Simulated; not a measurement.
A set of 12 reactions (ligand exchange), with CCSD(T)/CBS values in kJ/mol:

```
                                                                                      reaction      ΔE
                       `O[SiH2]S[Si](O)(O)O` + `C[SiH2]N` → `C[SiH2]N[SiH2]O` + `O[Si](O)(O)S`     1.2
                                        `OC(O)O[SiH3]` + `O[AsH2]` → `O[AsH][SiH3]` + `OC(O)O`    62.2
                         `[GeH3][CH]1N=CO1` + `N[SiH](O)F` → `O[SiH](F)[NH][GeH3]` + `C1=NCO1`   -24.2
                                                   `CN[SiH](N)O` + NH₃ → `N[SiH](N)O` + CH₃NH₂     1.5
                                     `O[SiH]([SiH3])[GeH3]` + `BO` → `BO[SiH](O)[SiH3]` + GeH₄   -87.2
`FC([SiH3])[SiH2][SiH3]` + `[CH3][In]([OH])[F]` → `[CH3][In]([F])[O][SiH3]` + `FC[SiH2][SiH3]`  -119.4
                                   `BC([SiH3])=S` + `C[SiH](O)S` → `C[SiH](S)O[SiH3]` + `BC=S`   -89.1
                                                     `BC[SiH2]F` + `CBS` → `BSBC` + `C[SiH2]F`   -56.8
                         `N[SiH]([SiH3])S` + `C[NH][GeH3]` → `C[N]([SiH3])[GeH3]` + `N[SiH2]S`   -57.3
                                 `CB(Cl)B[SiH3]` + `CN[SiH3]` → `CN([SiH3])[SiH3]` + `BB(C)Cl`   -59.6
                                            `S[SiH2][GaH2]` + `BN` → `B[NH][GaH2]` + `[SiH3]S`   -28.8
                        `[CH3][Ga]([F])[SiH3]` + `N=C(F)F` → `FC(F)=N[SiH3]` + `[CH3][GaH][F]`   -27.9
```

Computed with an electronic-structure code on PBE0-D4/def2-TZVP structures; ΔE is electronic, products minus reactants. CBS: MP2 limit from def2 TZ/QZ plus the TZ coupled-cluster correction, frozen cores. This one scheme is used for every species. Functionals use def2-TZVPP. B3LYP here is the variant with VWN-RPA as its local correlation; programs differ in this. def2 core potentials past Kr. For As, Ga, Ge, In outer-core shells are correlated without core-valence functions, which leaves a few kJ/mol of doubt a bond. Scalar relativity is left out up to krypton. Each species was taken in one conformer, which may not be the lowest. Close contacts that the SMILES don't draw, and that count in the energies: S···B 2.10 Å in `BC([SiH3])=S`; S···B 2.17 Å in `BC=S`.

(1) Give the mean, mean absolute and largest difference (level minus CCSD(T)/CBS, kJ/mol) for: PBE0-D4, B3LYP-D4, ωB97X-V, ωB97M-V, PBE0, B3LYP, HF/def2-TZVPP, MP2/def2-TZVPP, SCS-MP2/def2-TZVPP, CCSD/def2-TZVPP, MP2/def2-QZVPP, SCS-MP2/def2-QZVPP, HF/CBS(def2), CCSD/CBS(def2). (Best estimate.)

The largest T1 diagnostic in the set is 0.021, for `BC=S` (customary mark 0.02).

CCSD(T)/CBS is a level of theory with its own doubt, and the functionals carry their triple-zeta basis error, so these figures describe this set and don't rank the functionals.

Results:

(1) Computed: 
```json
{"level": "PBE0-D4", "mean": "7.2", "mean absolute": "9.5", "largest": "17.2"}
{"level": "B3LYP-D4", "mean": "1.5", "mean absolute": "2.5", "largest": "8.5"}
{"level": "ωB97X-V", "mean": "0.4", "mean absolute": "2.2", "largest": "-3.5"}
{"level": "ωB97M-V", "mean": "0.2", "mean absolute": "2.4", "largest": "-4.9"}
{"level": "PBE0", "mean": "6.6", "mean absolute": "9.3", "largest": "16.9"}
{"level": "B3LYP", "mean": "0.5", "mean absolute": "3.3", "largest": "8.6"}
{"level": "HF/def2-TZVPP", "mean": "-13.0", "mean absolute": "16.1", "largest": "-33.1"}
{"level": "MP2/def2-TZVPP", "mean": "-3.5", "mean absolute": "4.5", "largest": "-9.8"}
{"level": "SCS-MP2/def2-TZVPP", "mean": "-5.7", "mean absolute": "7.2", "largest": "-11.6"}
{"level": "CCSD/def2-TZVPP", "mean": "-2.5", "mean absolute": "3.6", "largest": "-6.9"}
{"level": "MP2/def2-QZVPP", "mean": "-3.4", "mean absolute": "4.5", "largest": "-10.5"}
{"level": "SCS-MP2/def2-QZVPP", "mean": "-5.6", "mean absolute": "7.0", "largest": "-12.0"}
{"level": "HF/CBS(def2)", "mean": "-14.2", "mean absolute": "17.7", "largest": "-35.3"}
{"level": "CCSD/CBS(def2)", "mean": "-1.6", "mean absolute": "2.2", "largest": "-4.7"}
```

Wall-clock times of runs on species here (4 to 14 atoms): PBE0-D4/def2-TZVPP single point (48 runs), 0.46 to 20 s each on 2 to 4 threads, plus one NVIDIA H100 GPU for 3 of the runs; wB97X-V/def2-TZVPP single point (48 runs), 1.8 to 31 s each on 2 to 4 threads, plus one NVIDIA H100 GPU for 3 of the runs; wB97M-V/def2-TZVPP single point (48 runs), 1.9 to 39 s each on 2 to 4 threads, plus one NVIDIA H100 GPU for 3 of the runs; MP2/def2-QZVPP single point (42 runs), 3.9 to 84 s each on 2 to 4 threads, plus one NVIDIA H100 GPU for 5 of the runs; PBE0-D4/def2-TZVP relaxation (48 runs), 2.4 s to 6.5 min each on 2 to 4 threads, plus one NVIDIA H100 GPU for 5 of the runs; PBE0-D4/def2-TZVP vibrational analysis (37 runs), 7.5 s to 9.5 min each on 2 to 4 threads, plus one NVIDIA H100 GPU for 2 of the runs. They ran on various AMD EPYC, Arm Neoverse and Intel Xeon processors (where recorded). Some hosts and some GPUs were shared with other jobs. The program was a development build.
